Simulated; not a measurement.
Question: Valence configurations of Fl I (all share [Rn]). All-electron calculation, Dirac Kohn-Sham, PBE, spin-unpolarised, spherical densities, point nucleus; open shells fill j = l - 1/2 first. Program: a radial shooting solver on a logarithmic mesh with Libxc functionals. Order these by energy: 5f13 6d10 7s1.5 7p3.5; 5f13.5 6d10 7s2 7p2.5; 5f13 6d10 7s2 7p3; 5f13 6d10 7s1 7p4; 5f14 6d10 7s1.5 7p2.5; 5f14 6d9.5 7s1.5 7p3; 5f14 6d10 7s1 7p3; 5f14 6d10 7s2 7p2; 5f14 6d9 7s2 7p3.

Answer: From the lowest, in eV above it: 5f14 6d10 7s2 7p2 0.000; 5f14 6d10 7s1.5 7p2.5 6.194; 5f14 6d9.5 7s1.5 7p3 12.587; 5f14 6d9 7s2 7p3 12.624; 5f14 6d10 7s1 7p3 12.675; 5f13.5 6d10 7s2 7p2.5 46.003; 5f13 6d10 7s2 7p3 94.714; 5f13 6d10 7s1.5 7p3.5 101.88; 5f13 6d10 7s1 7p4 109.28. A standard periodic table (an extrapolation for this element) lists [Rn] 5f14 6d10 7s2 7p2 as the ground configuration; this level of theory agrees among the configurations tried. The energies are those of spherical spin-averaged densities, not of single terms.

Run times: 9 timed runs behind this took 0.26 to 0.27 s of wall time each (median 0.27 s), on one thread (processor not recorded).
